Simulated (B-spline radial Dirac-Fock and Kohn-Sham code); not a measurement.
# The M5-N45N45 Auger spectrum of Hs

System: neutral hassium, configuration [Rn] 5f14 6d7 7s1 (not the ground configuration).

The run's input, task.json:

```json
{"items": [{
  "Z": 108,
  "q": 0,
  "cfg": [[1, 0, 2], [2, 0, 2], [2, 1, 6], [3, 0, 2], [3, 1, 6], [3, 2, 10], [4, 0, 2], [4, 1, 6], [4, 2, 10], [4, 3, 14], [5, 0, 2], [5, 1, 6], [5, 2, 10], [5, 3, 14], [6, 0, 2], [6, 1, 6], [6, 2, 7], [7, 0, 1]],
  "A": 269,
  "rrms": 5.9666,
  "do": ["binding", "quiet", "double"]
}]}
```

Launch: `python xray_run.py task.json out`

Model: relaxed Dirac-Fock hole states (ΔSCF) with Breit and QED corrections and a finite nucleus. Program: a B-spline atomic structure program. The two-hole levels come from diagonalising the Coulomb interaction among the jj configurations; intensities are independent-particle Coulomb rates. Kinetic energies are from the vacuum level. No correlation. Open outer shells are spectators and are not coupled to the holes.

| kinetic energy (eV) | J | leading jj holes (weight) | leading LS term (weight) | intensity (%) |
| --- | --- | --- | --- | --- |
| 2639.2 | 0 | N4N4 (1.00) | ³P0 (0.55) | 0.1 |
| 2654.1 | 2 | N4N4 (1.00) | ³F2 (0.64) | 0.5 |
| 2748.2 | 4 | N4N5 (1.00) | ¹G4 (0.83) | 21.4 |
| 2749.1 | 1 | N4N5 (1.00) | ³P1 (1.00) | 6.4 |
| 2751.6 | 2 | N4N5 (1.00) | ³P2 (0.51) | 10.1 |
| 2757.6 | 3 | N4N5 (1.00) | ³F3 (1.00) | 10.5 |
| 2838.2 | 0 | N5N5 (1.00) | ¹S0 (0.55) | 5.6 |
| 2850.9 | 2 | N5N5 (1.00) | ¹D2 (0.48) | 18.8 |
| 2856.1 | 4 | N5N5 (1.00) | ³F4 (0.83) | 26.6 |

The strongest line, by its leading LS label ³F4, lies at 2856.1 eV. The mean weight of the leading component is 1.00 in jj and 0.71 in LS coupling, so jj labels describe these levels better.

Values without a named source are computed, but for edge energies of neutral atoms, which are taken from tables.
